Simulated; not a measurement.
All-electron atom: Ar4+ in [He] 2s2 2p5.5 3s2 3p2 4s0.5 (fractional occupations, a model configuration).

Calculated with a radial shooting solver on a logarithmic mesh with Libxc functionals: scalar-relativistic Kohn-Sham, PBE, spin-polarised, spherical densities, finite nucleus; open shells are filled with parallel spins first; Fermi nuclear charge, rms radius 3.4274 fm.

Energy parts (hartree):
| part | energy |
|---|---|
| total | -518.93517 |
| kinetic | 521.84068 |
| electron-nucleus | -1198.49855 |
| Hartree | 185.89365 |
| exchange-correlation | -28.17095 |

Orbitals (lengths in bohr, moments of r in powers of bohr):
1s up: occ. 1; eigenvalue (hartree) -118.3093; <r^2> 0.009884
1s down: occ. 1; eigenvalue (hartree) -118.2431; <r^2> 0.009874
2s up: occ. 1; eigenvalue (hartree) -14.12066; <r^2> 0.1976
2s down: occ. 1; eigenvalue (hartree) -14.02271; <r^2> 0.1979
2p up: occ. 3; eigenvalue (hartree) -11.72468; <r^2> 0.1685
2p down: occ. 2.5; eigenvalue (hartree) -11.60731; <r^2> 0.1691
3s up: occ. 1; eigenvalue (hartree) -3.27889; <r^2> 1.676
3s down: occ. 1; eigenvalue (hartree) -3.12400; <r^2> 1.700
3p up: occ. 2; eigenvalue (hartree) -2.67222; <r^2> 1.879
3p down: occ. 0; eigenvalue (hartree) -2.52160; <r^2> 1.923
4s up: occ. 0.5; eigenvalue (hartree) -1.24560; <r^2> 8.425

The highest occupied level is 4s up at -33.895 eV. The configuration is held as typed, so some empty levels lie below it. Summed over all electrons, <r^2> = 12.69 bohr^2, which gives a Langevin (diamagnetic) susceptibility term of -10 x 10^-6 cm^3/mol. The density falls to 0.001 e/bohr^3 at r = 3.47 bohr. Spin moment in Bohr magnetons: 3.

Cost: the calculation behind this took 0.16 s on one thread (processor not recorded).
